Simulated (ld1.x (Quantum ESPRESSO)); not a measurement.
**Th (Z = 90), ultrasoft: configuration errors across variants**

| Quantity | Value |
| --- | --- |
| Element | Th (Z = 90) |
| Generator | ld1.x (Quantum ESPRESSO) 7.5 |
| Type | ultrasoft |
| Functional | PBEsol |
| Relativity | scalar-relativistic |
| Frozen core | [Xe] 4f14 |
| Valence charge | 22 |
| Reference configuration | 5d10 5f0 6s2 6p6 6d3 7s1 7p0 |
| Partial waves | 6s (bound): rcut 2.45, rcutus 2.70 bohr; 7s (bound): rcut 2.45, rcutus 2.70 bohr; 6p (bound): rcut 2.45, rcutus 2.65 bohr; 7p (bound, empty): rcut 2.45, rcutus 2.65 bohr; 5d (bound): rcut 1.40, rcutus 1.70 bohr; 6d (bound): rcut 1.40, rcutus 1.70 bohr; 5f (bound, empty): rcut 1.15, rcutus 1.35 bohr; 5f channel at 0.75 Ry: rcut 1.15, rcutus 1.35 bohr |
| Local potential | all-electron potential smoothed inside 1.15 bohr (lloc = -1) |
| Core correction | none |
| Augmentation charge | PSQ, radius 1.30 bohr |

All-electron excitation energies from the reference (eV): (1) 5d10 5f0 6s2 6p6 6d2 7s2 7p0 -1.437; (2) 5d10 5f0 6s2 6p6 6d2 7s1 7p0 5.494; (3) 5d10 5f0 6s2 6p6 6d2 7s0 7p0 17.697; (4) 5d10 5f0 6s2 6p6 6d1 7s2 7p0 4.791; (5) 5d10 5f0 6s2 6p5 6d2 7s2 7p0 26.219; (6) 5d10 5f1 6s2 6p6 6d1 7s2 7p0 -1.266; (7) 5d10 5f0 6s2 6p6 6d1 7s0 7p0 36.507.

The overlap operator is not positive definite (basis up to 400 Ry) in “base”, “augmentation PSQ, radius 1.20 bohr”, “waves 6s (bound): rcut 2.45, rcutus 4.12 bohr; 7s (bound): rcut 2.45, rcutus 4.12 bohr”, “core correction a·sin(br)/r model core inside 0.94 bohr”, “waves 6p (bound): rcut 1.72, rcutus 1.82 bohr; 7p (bound): rcut 1.72, rcutus 1.82 bohr”, “local potential all-electron potential smoothed inside 3.10 bohr (lloc = -1)”. Such files are unfit for use, however small their errors in these radial tests.

3 further variants failed, have other tests or too few solved ones, and are left out.

A true bound ghost makes a file unfit for plane-wave use even where its test errors are small: the radial tests pick states by their node count and pass the ghost by.

Errors AE − PS in meV (a dash: test not solved or not reliable):

```csv
change,(1),(2),(3),(4),(5),(6),(7),bound ghosts
base,+3.5,+0.8,-2.5,-0.2,-68,-86,-15,not determined (overlap not positive)
"augmentation PSQ, radius 1.20 bohr",+5.3,+1.3,-1.9,+5.9,-53,-58,-10,not determined (overlap not positive)
"waves 6s (bound): rcut 2.45, rcutus 4.12 bohr; 7s (bound): rcut 2.45, rcutus 4.12 bohr",–,–,–,–,–,–,–,not determined (overlap not positive)
core correction a·sin(br)/r model core inside 0.94 bohr,+3.3,+0.8,-2.6,-1.0,-73,-97,-16,not determined (overlap not positive)
"waves 6p (bound): rcut 1.72, rcutus 1.82 bohr; 7p (bound): rcut 1.72, rcutus 1.82 bohr",+3.7,+1.1,-1.3,+1.0,-50,-48,-3.8,"p (s not tested, overlap not positive)"
local potential all-electron potential smoothed inside 3.10 bohr (lloc = -1),+4.1,+1.0,-5.4,+6.5,-47,-44,-7.1,not determined (overlap not positive)
```

**Question.** Give the same row for: type TM; waves now 6s (bound): rc 2.70 bohr; 5d (bound): rc 1.70 bohr; 5f (bound): rc 1.35 bohr; 6p (bound): rc 2.65 bohr; local potential the p channel.

**Answer.** +2629, +1510, -343, +4960, +4356, –, +2003; bound ghosts: none. Not counted: 5d10 5f1 6s2 6p6 6d1 7s2 7p0 (an occupied level unbound or not found, printed error +2.8 eV).

Run times: 7 timed runs behind this took 1.6 to 7 s of wall time each (median 4.2 s), on one thread (processor not recorded).
